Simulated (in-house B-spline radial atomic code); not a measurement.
Ionisation energies along the 14-electron series, configuration 1s2 2s2 2p6 3s2 3p1/2(2), as differences of self-consistent energies. Dirac energy differences include first-order Breit, QED and recoil terms. NIST's values go from ground level to ground level; the uncertainty of those that are theory runs from under 0.1 % in few-electron ions to several per cent in heavy many-electron ones. Computed with a B-spline radial code for spherical atoms: Dirac-Hartree-Fock, jj configuration that fills j = l - 1/2 first, finite nuclei.

For ions that NIST doesn't list, the configuration is carried over from the isoelectronic series.

A number in brackets counts the electrons of a j subshell.

```json
{"ion": "Fm86+", "configuration after": "[Ne] 3s2 3p1/2(1)", "ionisation energy (eV)": "14182.9", "IE/(q+1)² (eV)": "1.8738", "-ε less Coulomb ΔSCF (eV)": "0.7988", "Breit and QED recoil part (eV)": "-37.154", "tabulated value (eV)": "14180", "computed minus tabulated (eV)": "3"}
{"ion": "Md87+", "configuration after": "[Ne] 3s2 3p1/2(1)", "ionisation energy (eV)": "14562.5", "IE/(q+1)² (eV)": "1.8805", "-ε less Coulomb ΔSCF (eV)": "0.81046", "Breit and QED recoil part (eV)": "-38.855", "tabulated value (eV)": "14560", "computed minus tabulated (eV)": "2"}
{"ion": "No88+", "configuration after": "[Ne] 3s2 3p1/2(1)", "ionisation energy (eV)": "14950.1", "IE/(q+1)² (eV)": "1.8874", "-ε less Coulomb ΔSCF (eV)": "0.8226", "Breit and QED recoil part (eV)": "-40.63", "tabulated value (eV)": "15000", "computed minus tabulated (eV)": "-50"}
{"ion": "Lr89+", "configuration after": "[Ne] 3s2 3p1/2(1)", "ionisation energy (eV)": "15346.1", "IE/(q+1)² (eV)": "1.8946", "-ε less Coulomb ΔSCF (eV)": "0.83523", "Breit and QED recoil part (eV)": "-42.481", "tabulated value (eV)": "15300", "computed minus tabulated (eV)": "46"}
{"ion": "Rf90+", "configuration after": "[Ne] 3s2 3p1/2(1)", "ionisation energy (eV)": "15750.6", "IE/(q+1)² (eV)": "1.902", "-ε less Coulomb ΔSCF (eV)": "0.84839", "Breit and QED recoil part (eV)": "-44.414", "tabulated value (eV)": "15800", "computed minus tabulated (eV)": "-49"}
{"ion": "Db91+", "configuration after": "[Ne] 3s2 3p1/2(1)", "ionisation energy (eV)": "16164.0", "IE/(q+1)² (eV)": "1.9097", "-ε less Coulomb ΔSCF (eV)": "0.86211", "Breit and QED recoil part (eV)": "-46.432", "tabulated value (eV)": "16200", "computed minus tabulated (eV)": "-36"}
{"ion": "Sg92+", "configuration after": "[Ne] 3s2 3p1/2(1)", "ionisation energy (eV)": "16586.6", "IE/(q+1)² (eV)": "1.9178", "-ε less Coulomb ΔSCF (eV)": "0.87643", "Breit and QED recoil part (eV)": "-48.538", "tabulated value (eV)": "16600", "computed minus tabulated (eV)": "-13"}
{"ion": "Bh93+", "configuration after": "[Ne] 3s2 3p1/2(1)", "ionisation energy (eV)": "17018.7", "IE/(q+1)² (eV)": "1.9261", "-ε less Coulomb ΔSCF (eV)": "0.89138", "Breit and QED recoil part (eV)": "-50.737", "tabulated value (eV)": "17000", "computed minus tabulated (eV)": "19"}
{"ion": "Hs94+", "configuration after": "[Ne] 3s2 3p1/2(1)", "ionisation energy (eV)": "17460.6", "IE/(q+1)² (eV)": "1.9347", "-ε less Coulomb ΔSCF (eV)": "0.90702", "Breit and QED recoil part (eV)": "-53.035", "tabulated value (eV)": "17500", "computed minus tabulated (eV)": "-39"}
{"ion": "Mt95+", "configuration after": "[Ne] 3s2 3p1/2(1)", "ionisation energy (eV)": "17912.6", "IE/(q+1)² (eV)": "1.9436", "-ε less Coulomb ΔSCF (eV)": "0.92335", "Breit and QED recoil part (eV)": "-55.432", "tabulated value (eV)": "17900", "computed minus tabulated (eV)": "13"}
{"ion": "Ds96+", "configuration after": "[Ne] 3s2 3p1/2(1)", "ionisation energy (eV)": "18375.1", "IE/(q+1)² (eV)": "1.9529", "-ε less Coulomb ΔSCF (eV)": "0.94047", "Breit and QED recoil part (eV)": "-57.936", "tabulated value (eV)": "18400", "computed minus tabulated (eV)": "-25"}
{"ion": "Rg97+", "configuration after": "[Ne] 3s2 3p1/2(1)", "ionisation energy (eV)": "18848.7", "IE/(q+1)² (eV)": "1.9626", "-ε less Coulomb ΔSCF (eV)": "0.95841", "Breit and QED recoil part (eV)": "-60.551", "tabulated value (eV)": "-", "computed minus tabulated (eV)": "-"}
{"ion": "Cn98+", "configuration after": "[Ne] 3s2 3p1/2(1)", "ionisation energy (eV)": "19333.7", "IE/(q+1)² (eV)": "1.9726", "-ε less Coulomb ΔSCF (eV)": "0.97724", "Breit and QED recoil part (eV)": "-63.278", "tabulated value (eV)": "-", "computed minus tabulated (eV)": "-"}
{"ion": "Fl100+", "configuration after": "[Ne] 3s2 3p1/2(1)", "ionisation energy (eV)": "20339.8", "IE/(q+1)² (eV)": "1.9939", "-ε less Coulomb ΔSCF (eV)": "1.0178", "Breit and QED recoil part (eV)": "-69.084", "tabulated value (eV)": "-", "computed minus tabulated (eV)": "-"}
{"ion": "Mc101+", "configuration after": "[Ne] 3s2 3p1/2(1)", "ionisation energy (eV)": "20862.0", "IE/(q+1)² (eV)": "2.0052", "-ε less Coulomb ΔSCF (eV)": "1.0397", "Breit and QED recoil part (eV)": "-72.172", "tabulated value (eV)": "-", "computed minus tabulated (eV)": "-"}
{"ion": "Lv102+", "configuration after": "[Ne] 3s2 3p1/2(1)", "ionisation energy (eV)": "21397.8", "IE/(q+1)² (eV)": "2.0169", "-ε less Coulomb ΔSCF (eV)": "1.0627", "Breit and QED recoil part (eV)": "-75.384", "tabulated value (eV)": "-", "computed minus tabulated (eV)": "-"}
{"ion": "Ts103+", "configuration after": "[Ne] 3s2 3p1/2(1)", "ionisation energy (eV)": "21947.7", "IE/(q+1)² (eV)": "2.0292", "-ε less Coulomb ΔSCF (eV)": "1.0871", "Breit and QED recoil part (eV)": "-78.728", "tabulated value (eV)": "-", "computed minus tabulated (eV)": "-"}
{"ion": "Og104+", "configuration after": "[Ne] 3s2 3p1/2(1)", "ionisation energy (eV)": "22512.5", "IE/(q+1)² (eV)": "2.042", "-ε less Coulomb ΔSCF (eV)": "1.1128", "Breit and QED recoil part (eV)": "-82.203", "tabulated value (eV)": "-", "computed minus tabulated (eV)": "-"}
```

Run times: 36 timed runs behind this took 0.12 to 0.27 s of wall time each (median 0.19 s), on one thread (processor not recorded).
